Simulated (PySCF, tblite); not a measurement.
Isomers of C3H12OSi2. Computed values, GFN2-xTB/tblite, gas phase, harmonic and unscaled. This tight-binding method is rough: wavenumbers can miss measured ones by several per cent, in bad cases by 10 to 20. Modes of hydrogen on silicon can be 10 to 20 % off. One conformer each.

Electronic energies: PBE0/pcSseg-1 single points on the GFN2-xTB geometries (PySCF, gas phase).

```csv
SMILES,"electronic energy, lowest = 0 (kcal/mol)"
OCCC([SiH3])[SiH3],25.7
C[SiH2][SiH2]CCO,12.5
CC[SiH2]CO[SiH3],8.3
OCC[SiH2]C[SiH3],16.0
C[SiH2]CCO[SiH3],0.0
```

How do GFN2-xTB zero-point energies change the relative energies?

```json
{"SMILES": "C[SiH2]CCO[SiH3]", "ZPE (kcal/mol)": "85.6", "of it from modes above 1550 cm⁻¹": "46.0", "electronic (kcal/mol)": "0.0", "with ZPE, lowest = 0 (kcal/mol)": "0.0", "lowest mode (cm⁻¹)": "38", "rings": "0"}
{"SMILES": "CC[SiH2]CO[SiH3]", "ZPE (kcal/mol)": "85.7", "of it from modes above 1550 cm⁻¹": "45.8", "electronic (kcal/mol)": "8.3", "with ZPE, lowest = 0 (kcal/mol)": "8.4", "lowest mode (cm⁻¹)": "32", "rings": "0"}
{"SMILES": "C[SiH2][SiH2]CCO", "ZPE (kcal/mol)": "86.8", "of it from modes above 1550 cm⁻¹": "47.3", "electronic (kcal/mol)": "12.5", "with ZPE, lowest = 0 (kcal/mol)": "13.7", "lowest mode (cm⁻¹)": "34", "rings": "0"}
{"SMILES": "OCC[SiH2]C[SiH3]", "ZPE (kcal/mol)": "85.3", "of it from modes above 1550 cm⁻¹": "46.3", "electronic (kcal/mol)": "16.0", "with ZPE, lowest = 0 (kcal/mol)": "15.7", "lowest mode (cm⁻¹)": "30", "rings": "0"}
{"SMILES": "OCCC([SiH3])[SiH3]", "ZPE (kcal/mol)": "84.7", "of it from modes above 1550 cm⁻¹": "45.2", "electronic (kcal/mol)": "25.7", "with ZPE, lowest = 0 (kcal/mol)": "24.8", "lowest mode (cm⁻¹)": "58", "rings": "0"}
```

The zero-point energies span 2.1 kcal/mol, from `OCCC([SiH3])[SiH3]` to `C[SiH2][SiH2]CCO`. The order is unchanged.

And how do the electronic energies of GFN2-xTB itself compare?

`C[SiH2]CCO[SiH3]` 0.0; `CC[SiH2]CO[SiH3]` 3.9; `C[SiH2][SiH2]CCO` 47.2; `OCC[SiH2]C[SiH3]` 43.7; `OCCC([SiH3])[SiH3]` 39.1 kcal/mol, lowest = 0. Against the energies above, taken from the same isomer `C[SiH2]CCO[SiH3]`, the largest difference is 34.7 kcal/mol.

What do entropy and thermal enthalpy add at 298.15 K and 1 bar (rigid rotor, harmonic oscillator, one conformer each)?

| SMILES | point group | symmetry number | S (cal/(mol K)) | H − H(0) (kcal/mol) | ZPE + H − H(0) − TS (kcal/mol) |
| --- | --- | --- | --- | --- | --- |
| C[SiH2]CCO[SiH3] | C1 | 1 | 101.9 | 7.23 | 62.5 |
| CC[SiH2]CO[SiH3] | C1 | 1 | 102.1 | 7.20 | 62.5 |
| C[SiH2][SiH2]CCO | C1 | 1 | 99.9 | 7.18 | 64.2 |
| OCC[SiH2]C[SiH3] | C1 | 1 | 99.6 | 7.04 | 62.6 |
| OCCC([SiH3])[SiH3] | C1 | 1 | 94.7 | 6.74 | 63.2 |

Wall time of the runs with 18 atoms in the input: PBE0/pcSseg-1 NMR shielding in PySCF (5 runs), 28 to 90 s each. They ran on one thread of various Arm Neoverse and Intel Xeon processors. The hosts were shared, so the times are rough.
